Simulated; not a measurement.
Values are calculated unless marked as measured or tabulated.
Correlation energies from several functionals, in hartree. Species: Be [He] 2s2; Lr+ [Rn] 5f14 7s2; Ti4+ [Ar]; Os43+ [Ar] 3d10 4s2 4p3. Code: a radial shooting solver on a logarithmic mesh with Libxc functionals. Model: non-relativistic Kohn-Sham, exchange-only LDA, spin-polarised, spherical densities, point nucleus. Every spin shell is full or empty, so the densities are truly spherical. Functionals are evaluated on that one density, not self-consistently.

functional,Be,Lr+,Ti4+,Os43+
PW92,-0.22266,-11.047,-1.5846,-4.0726
VWN5,-0.22339,-11.089,-1.5921,-4.0866
Chachiyo,-0.21750,-10.936,-1.5591,-4.0376
PBEsol,-0.10341,-7.4050,-0.88697,-2.1701
LYP,-0.094532,-5.6806,-0.81468,-1.8496
P86,-0.092437,-7.4483,-0.87610,-2.3799
AM05,-0.19484,-10.465,-1.4441,-3.7888
OP (B88),-0.098799,-5.5952,-0.79779,-1.7912
TPSS,-0.085952,-6.6499,-0.76846,-1.8806
r2SCAN,-0.082977,-6.7347,-0.75670,-1.9213

Time and hardware: 4 timed runs behind this needed 0.06 to 0.31 s of wall time each, on one thread (processor not recorded).
